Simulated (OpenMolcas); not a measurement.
Ti3+ with 6 ligands (cyanide (C-bound)) in trigonal prismatic coordination (D3h) at 2.05 Å, a polar angle of 55.5° against the regular 49.1°. A charge of +0.5 e stands 2.8 Å behind each ligand. Ligand basis ANO-RCC-VDZP.
```
Ti    0.0000    0.0000    0.0000
C     1.6891    0.0000    1.1616
N     2.6449    0.0000    1.8189
C    -0.8446    1.4628    1.1616
N    -1.3225    2.2906    1.8189
C    -0.8446   -1.4628    1.1616
N    -1.3225   -2.2906    1.8189
C     1.6891    0.0000   -1.1616
N     2.6449    0.0000   -1.8189
C    -0.8446    1.4628   -1.1616
N    -1.3225    2.2906   -1.8189
C    -0.8446   -1.4628   -1.1616
N    -1.3225   -2.2906   -1.8189
```

```yaml
Program: OpenMolcas 26.06
Method: CASSCF
Basis: ANO-RCC-VDZP [5s4p2d1f]
Scalar_Hamiltonian: DKH2, point nucleus
Active_space: 1 electron in 5 orbitals (3d)
State_averaging: 2S+1 = 2 even, 5 roots
Spin-orbit_coupling: state interaction with AMFI integrals over the reference wave functions
```

Q: What is the spin-free ground state (labels of D3, the rotations of D3h)?

A: 2A1, 1-fold in its orbital part; it has the highest spin that d1 allows.

Q: Where is the first state of the same spin?

A: 2E at 3990 cm-1 above the ground state.

Q: What are the lowest two levels with spin-orbit coupling?

A: A 2-fold level E1/2 with g = 1.98, 1.98, 2.00, then a 2-fold level E3/2 3902 cm-1 above it. Their leading multiplicities are 2 (100 %) and 2 (100 %).

Q: What is χT at 300 K, and how does it compare with the textbook value?

A: The lowest level has 2S+1 = 2, for which the spin-only value is χT = S(S+1) / 2 = 0.375 cm3 K/mol (g = 2). The computed 0.377 at 300 K differs by +0.002, through orbital momentum, spin-orbit coupling and any other state in reach.

The least metal-like active orbital is 77 % on the metal (Löwdin) and no ligand orbital is active, so the numbers are rough. Ligand-to-metal charge-transfer states are missing. No π* orbital is active, which lowers the field, and the bond length is a model value, so 10Dq can be off either way by tens of per cent, and charge-transfer states below the high d-d states are missing. No measured value stands beside these numbers; the geometry is a model, was not optimised and need not be the one that this ion takes.

Cost: the OpenMolcas run behind this (13 atoms in its input) took 94 s (wall time) on one thread of Arm Neoverse V1. Command: `OMP_NUM_THREADS=1 MOLCAS_MEM=2457 MOLCAS_PROJECT=a pymolcas a.inp > a.log`. The host was shared with other jobs, which can slow a run.
